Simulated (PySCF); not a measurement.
Isomers of C6H9NSSi, mass 155.022 u with the commonest isotopes. Level of theory: PBE0/pcSseg-1 in PySCF (dipole) on a GFN2-xTB geometry, gas phase. One conformer each, none proved a minimum here; rigid rotors.

Question: Order these by out-of-plane moment Σ m c² = (Ia + Ib − Ic)/2, smallest first.
A. `[SiH3:1][NH:2][C:3](=[S:4])[C:5]#[C:6][CH:7]1[CH2:8][CH2:9]1` with Si1–N2–C3–S4 -1°
B. `[CH:1]#[C:2][C:3](=[C:4]=[S:5])[SiH2:6][N:7]([CH3:8])[CH3:9]` with C2–C3–Si6–N7 120°, C3–Si6–N7–C8 -39°
C. `[CH3:1][C:2](=[S:3])[SiH2:4][n:5]1[cH:6][cH:7][cH:8][cH:9]1` with C1–C2–Si4–N5 48°, C2–Si4–N5–C6 -144°

Answer: A (22.90 u·Å²), C (61.85 u·Å²), B (78.10 u·Å²).

Question: Order these by rotational constant B, largest first.
A. `[CH3:1][C:2](=[S:3])[SiH2:4][n:5]1[cH:6][cH:7][cH:8][cH:9]1` with C1–C2–Si4–N5 48°, C2–Si4–N5–C6 -144°
B. `[SiH3:1][NH:2][C:3](=[S:4])[C:5]#[C:6][CH:7]1[CH2:8][CH2:9]1` with Si1–N2–C3–S4 -1°
C. `[CH:1]#[C:2][C:3](=[C:4]=[S:5])[SiH2:6][N:7]([CH3:8])[CH3:9]` with C2–C3–Si6–N7 120°, C3–Si6–N7–C8 -39°

Answer: C (873.7 MHz), A (630.5 MHz), B (443.9 MHz).

Question: Order these by rotational constant A, largest first.
A. `[SiH3:1][NH:2][C:3](=[S:4])[C:5]#[C:6][CH:7]1[CH2:8][CH2:9]1` with Si1–N2–C3–S4 -1°
B. `[CH:1]#[C:2][C:3](=[C:4]=[S:5])[SiH2:6][N:7]([CH3:8])[CH3:9]` with C2–C3–Si6–N7 120°, C3–Si6–N7–C8 -39°
C. `[CH3:1][C:2](=[S:3])[SiH2:4][n:5]1[cH:6][cH:7][cH:8][cH:9]1` with C1–C2–Si4–N5 48°, C2–Si4–N5–C6 -144°

Answer: A (3376 MHz), C (2865 MHz), B (1242 MHz).

| SMILES | point group | Ia (u·Å²) | Ib (u·Å²) | Ic (u·Å²) | κ | μa (D) | μb (D) | μc (D) |
| --- | --- | --- | --- | --- | --- | --- | --- | --- |
| [SiH3]NC(=S)C#CC1CC1 | C1 | 149.72 | 1138.61 | 1242.54 | -0.97 | 2.65 | 3.22 | 0.01 |
| C#CC(=C=S)[SiH2]N(C)C | C1 | 406.85 | 578.43 | 829.08 | -0.16 | 1.82 | 0.12 | 0.39 |
| CC(=S)[SiH2]n1cccc1 | C1 | 176.37 | 801.56 | 854.23 | -0.97 | 0.58 | 0.34 | 1.46 |

Timing: 3 timed runs behind this (PBE0/pcSseg-1 NMR shielding; inputs of 18 atoms) needed 62 s to 2 min of wall time each, on one thread of Arm Neoverse V1 or Intel Xeon at 2.5 GHz. The hosts were shared with other jobs.
